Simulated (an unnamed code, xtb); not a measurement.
One start, two levels: C4H5Si (intended: SMILES C1=C[SiH]C=C1), positions of C2 and Si3 exchanged.

```xyz
10

C      1.1000    -0.4881    -0.0767
C     -0.9614     0.9704    -0.6678
Si     0.7389     0.4059    -1.0534
C     -1.0648    -0.0850     0.8238
C      0.1291    -0.7512     0.9337
H      2.0603    -0.9789    -0.0635
H      1.3960     0.6810    -1.8598
H     -1.8727     1.9027    -1.2994
H     -1.8662    -0.2108     1.5305
H      0.3408    -1.4460     1.7325
```
Charge 0, spin multiplicity 2.

With GFN2-xTB as run in xtb the first stationary point (minimum) lies 395.4 kcal/mol below the start; it is the intended molecule with like atoms exchanged; point group C2v.

Task: What does PBE0/def2-TZVP, unrestricted in the unnamed code give from the same start?

Result: The same connectivity: the first stationary point (minimum) lies 239.4 kcal/mol below the start; it is the intended molecule with like atoms exchanged; point group Cs.
Bonds (Å): C1–Si3 1.810, C1–C5 1.362, C1–H6 1.080, C2–Si3 1.810, C2–C4 1.362, C2–H8 1.080, Si3–H7 1.479, C4–C5 1.459, C4–H9 1.086, C5–H10 1.086; angles (°): Si3–C1–C5 104.1, Si3–C1–H6 132.3, C5–C1–H6 123.5, Si3–C2–C4 104.1, Si3–C2–H8 132.3, C4–C2–H8 123.5, C1–Si3–C2 96.9, C1–Si3–H7 128.7, C2–Si3–H7 128.7, C2–C4–C5 117.3, C2–C4–H9 122.9, C5–C4–H9 119.8, C1–C5–C4 117.3, C1–C5–H10 122.9 (the first ones only).
GFN2-xTB: This xTB method has no spin polarisation; the multiplicity only sets the occupations.
PBE0: <S²> = 0.76. Bonds are judged by distance (1.2 times the sum of covalent radii, 1.32 for bridging hydrogen, 1.5 where pieces are held stiffly; atoms across a flat four-ring of two O, N, S or halogen bridges, and doubly bridged s-block atoms, are not joined).
